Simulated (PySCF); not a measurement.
Isomers of C6H18InN, mass 219.048 u with the commonest isotopes. Method: PySCF, PBE0-D3(BJ)/def2-SVP geometry optimisation, gas phase, def2 core potentials past Kr. One conformer each, none proved a minimum here; rigid rotors. Atoms past krypton carry def2 core potentials.

**Question.** Order these by rotational constant A, smallest first.
A. In(NH3)Et3 (`C[CH2][In](<-[NH3])([CH2]C)[CH2]C`)
B. `[H][In]([H])([H])<-[N](CC)(CC)CC` (In(NEt3)H3)
C. In(NMe3)Me3 (`C[N](C)(C)->[In]([CH3])([CH3])[CH3]`)

**Answer.** A (1118 MHz), B (1445 MHz), C (1502 MHz).

**Question.** Order these by radius of gyration √(Σ m r²/M), largest first.
A. In(NEt3)H3 (`[H][In]([H])([H])<-[N](CC)(CC)CC`)
B. `C[N](C)(C)->[In]([CH3])([CH3])[CH3]` (In(NMe3)Me3)
C. `C[CH2][In](<-[NH3])([CH2]C)[CH2]C` (In(NH3)Et3)

**Answer.** A (1.991 Å), C (1.900 Å), B (1.800 Å).

**Question.** Order these by rotational constant C, largest first.
A. `C[N](C)(C)->[In]([CH3])([CH3])[CH3]` (In(NMe3)Me3)
B. In(NH3)Et3 (`C[CH2][In](<-[NH3])([CH2]C)[CH2]C`)
C. In(NEt3)H3, `[H][In]([H])([H])<-[N](CC)(CC)CC`

**Answer.** A (932.8 MHz), B (748.8 MHz), C (688.7 MHz).

```
                             SMILES  point group  Ia (u·Å²)  Ib (u·Å²)  Ic (u·Å²)      κ  μa (D)  μb (D)  μc (D)
  C[CH2][In](<-[NH3])([CH2]C)[CH2]C           C3     452.06     454.03     674.94   0.97    0.05    0.01    3.81
   [H][In]([H])([H])<-[N](CC)(CC)CC           C1     349.72     653.06     733.81  -0.77    4.57    0.63    0.31
C[N](C)(C)->[In]([CH3])([CH3])[CH3]           C3     336.51     540.93     541.77  -0.99    3.73    0.00    0.01
```

Timing: 3 timed runs behind this (PBE0-D3(BJ)/def2-SVP geometry optimisation; inputs of 26 atoms) took 4.5 to 20 min of wall time each, on one thread of various AMD EPYC, Arm Neoverse and Intel Xeon processors. The hosts were shared with other jobs.
